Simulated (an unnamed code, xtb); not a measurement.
Isomer energy: GFN2-xTB against PBE0 for 8 period-4 main-group species (kcal/mol; each level at its own relaxed geometries; xtb for GFN2-xTB; the unnamed code for the rest; where no basis is named, def2-TZVP; DFT functionals carry a dispersion term only where D3 is named).

```tsv
species	quantity	GFN2-xTB
C3H10Ge, singlet	C[CH](C)[GeH3] (Cs) above [CH3][GeH]([CH3])[CH3] (C3v)	-4.2
Ge(Me)4 (SMILES [CH3][Ge]([CH3])([CH3])[CH3]), singlet	C[C](C)(C)[GeH3] (C3v) above [CH3][Ge]([CH3])([CH3])[CH3] (Td)	-9.3
CH6GaN, singlet	C[NH][GaH2] (Cs) above [CH3][GaH][NH2] (Cs)	1.6
[C4H11Ge]+, singlet	CC[C+](C)[GeH3] (C1) above C[C+](C)[CH2][GeH3] (Cs)	24.1
C3H8Ga2, singlet	[CH2][CH][GaH][CH2][GaH2] (C1) above [CH2]1[CH2][GaH][CH2][GaH]1 (C1)	11.6
Ge2H2O2, singlet	[O]=[GeH][GeH]=[O] (C2h) above bonds 2 Ge–H, 4 Ge–O (C2v)	50.6
Ge2H10Si2, singlet	[SiH3][SiH]([GeH3])[GeH3] (Cs) above [SiH3][GeH]([SiH3])[GeH3] (Cs)	19.4
C3H6Ge (SMILES C#C[CH2][GeH3]), singlet	[GeH3][CH]1C=C1 (Cs) above C#C[CH2][GeH3] (Cs)	20.7
```

Task: In which direction, and by how much, should these GFN2-xTB values differ from PBE0?

Result: Over these rows GFN2-xTB lies above PBE0 in 2 and below it in 6. Mean signed difference -12.57 kcal/mol (median -10.21), mean absolute 16.05 kcal/mol. Range: -37.6 (Ge2H2O2, singlet) to +13.7 (Ge2H10Si2, singlet); nearest: C3H6Ge (SMILES C#C[CH2][GeH3]), singlet.

```csv
species,quantity,GFN2-xTB,PBE,PBE0,GFN2-xTB − PBE0
"Ge2H2O2, singlet","[O]=[GeH][GeH]=[O] (C2h) above bonds 2 Ge–H, 4 Ge–O (C2v)",50.6,77.5,88.2,-37.6
"Ge(Me)4 (SMILES [CH3][Ge]([CH3])([CH3])[CH3]), singlet",C[C](C)(C)[GeH3] (C3v) above [CH3][Ge]([CH3])([CH3])[CH3] (Td),-9.3,24.0,24.0,-33.3
"C3H10Ge, singlet",C[CH](C)[GeH3] (Cs) above [CH3][GeH]([CH3])[CH3] (C3v),-4.2,16.8,16.9,-21.0
"CH6GaN, singlet",C[NH][GaH2] (Cs) above [CH3][GaH][NH2] (Cs),1.6,16.0,16.4,-14.8
"C3H8Ga2, singlet",[CH2][CH][GaH][CH2][GaH2] (C1) above [CH2]1[CH2][GaH][CH2][GaH]1 (C1),11.6,15.6,17.2,-5.6
"[C4H11Ge]+, singlet",CC[C+](C)[GeH3] (C1) above C[C+](C)[CH2][GeH3] (Cs),24.1,25.6,26.2,-2.1
"C3H6Ge (SMILES C#C[CH2][GeH3]), singlet",[GeH3][CH]1C=C1 (Cs) above C#C[CH2][GeH3] (Cs),20.7,20.5,20.5,+0.2
"Ge2H10Si2, singlet",[SiH3][SiH]([GeH3])[GeH3] (Cs) above [SiH3][GeH]([SiH3])[GeH3] (Cs),19.4,5.3,5.6,+13.7
```

Energies are electronic, between relaxed structures, without zero-point terms. PBE0 is itself an approximate functional, so these are differences between two approximations. How the rows were picked: each rests on the lowest structure that PBE0 found for a species, and only if it has the bonds drawn (isomer and cluster sets apart). 85 such values of this class stand on points that pass the checks (modes over 15 cm⁻¹, clear bonding, no singlet with degenerate open orbitals and, where defined, T1 under 0.022 for singlets or 0.03 for open shells and <S²> within 0.1 of the pure value); species with a large T1 in CCSD(T) are not taken. For 10 of them GFN2-xTB reaches like points (same bonds, angles within 12°, torsions within 30°, angle sums at three-coordinate atoms within 8°) that pass too; the other 75 are left out, so the spread may be understated. These 8, one a species, are a random draw from those not tabulated elsewhere. Differences are taken before rounding.

C3H10Ge, singlet, Ge(Me)4 (SMILES [CH3][Ge]([CH3])([CH3])[CH3]), singlet, C3H8Ga2, singlet, C3H6Ge (SMILES C#C[CH2][GeH3]), singlet: The multiplicity was held at 1; other spin states were not compared.
